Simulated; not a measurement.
`O[SiH](F)I` + `C=[CH][Al]([F])[SiH3]` → `C=C[SiH](O)I` + `[F][Al]([F])[SiH3]`  (redistribution)

Isolated molecules relaxed with PBE0-D4/def2-TZVP; ΔE leaves out vibrations. CCSD(T)/CBS adds triple-zeta CCSD(T) − MP2 to the extrapolated MP2 energy (def2 sets, frozen cores). DFT in def2-TZVPP. Elements past krypton have def2 core potentials. For I outer-core shells are correlated without core-valence functions, which leaves a few kJ/mol of doubt a bond. Each species was taken in one conformer, which may not be the lowest.

```csv
level,ΔE (kJ/mol)
r2SCAN,-37.2
HF/CBS(def2),-34.0
```

Problem. What does CCSD(T)/CBS give? (An estimate is asked.)

Solution. The calculation gave: -41.0 kJ/mol. The listed levels differ from it by 3.8, 7.0 kJ/mol.

Largest T1 diagnostic among the species: 0.014.

In def2-TZVPP, CCSD(T) changes the Hartree–Fock value by −5.9 kJ/mol (the triples alone add −0.4 kJ/mol) and MP2 changes it by −9.8 kJ/mol.

CCSD(T)/CBS has its own doubt, a few kJ/mol and more with outer-core shells, so smaller differences from it don't rank the levels.

Wall times of runs on species here (6 to 11 atoms): PBE0-D4/def2-TZVPP single point (4 runs), 2.4 to 3 s each; PBE0-D4/def2-TZVP vibrational analysis (3 runs), 77 s to 2.5 min each. They ran on 2 to 4 threads of various Arm Neoverse and Intel Xeon processors (where recorded). Some hosts were shared, so the times are rough. The program was a development build.
